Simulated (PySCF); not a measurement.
A series of substituents X on one scaffold: allenyl-X. All species are isolated molecules in the gas phase. One relaxed conformer stands for each flexible species; it need not be the lowest. Strings in code marks are SMILES.

These are PySCF with ωB97X-D3(BJ)/def2-TZVP // PBE0-D3(BJ)/def2-TZVP values and carry that method's errors. All candidates: neutral, multiplicity 1. Excitations are Tamm–Dancoff values on a coarser integration grid. The basis has no diffuse functions, so Rydberg states are missing or too high.

The HOMO–LUMO gap is 8.39 eV and the T1 excitation (TDA) is 1.96 eV. The brightest of the four lowest singlets (TDA) is 5.32 eV.

**Question.** Identify which member has these values.
(A) `C=C=CC#N`
(B) `C=C=CC=S`
(C) `C=C=CCF`
(D) `C=C=CCO`

**Answer.** B, `C=C=CC=S`. The others give `C=C=CCF`: 12.42 eV, 4.79 eV, 8.35 eV; `C=C=CCO`: 12.19 eV, 4.79 eV, 7.48 eV; `C=C=CC#N`: 11.28 eV, 4.19 eV, 6.86 eV
